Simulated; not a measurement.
Correlation energies from several functionals, in hartree. Species: Mn [Ar] 3d5 4s2; Co9+ [Ar]; Ac+ [Rn] 7s2; Pa58+ [Ar] 3d10 4s2 4p3; N4+ [He] 2s1. All-electron calculation, non-relativistic Kohn-Sham, exchange-only LDA, spin-polarised, spherical densities, point nucleus. Program: a radial shooting solver on a logarithmic mesh with Libxc functionals. Every spin shell is full or empty, so the densities are truly spherical. Functionals are evaluated on that one density, not self-consistently.

functional       Mn      Co9+      Ac+    Pa58+        N4+
PW92        -2.0491   -1.7291  -9.2501  -4.2789   -0.21424
PZ          -2.0383   -1.7270  -9.2617  -4.2863   -0.21344
Chachiyo    -2.0089   -1.7051  -9.1530  -4.2465   -0.21061
PBE         -1.0388  -0.80528  -5.4597  -1.9044  -0.056877
PBEsol      -1.2018  -0.93698  -6.1094  -2.2065  -0.073688
LYP         -1.0828  -0.85683  -4.7846  -1.8750  -0.074375
P86         -1.1882  -0.94957  -6.1468  -2.5254  -0.065528
AM05        -1.8764   -1.5786  -8.7274  -3.9827   -0.18751
revTPSS     -1.0650  -0.82299  -5.5052  -1.9207  -0.057607
SCAN        -1.0566  -0.79276  -5.5102  -1.9459  -0.055917
B95         -1.2305   -1.0285  -6.8181  -2.8463  -0.077012

Timing: 5 timed runs behind this took 0.1 to 0.44 s of wall time each (median 0.23 s), on one thread (processor not recorded).
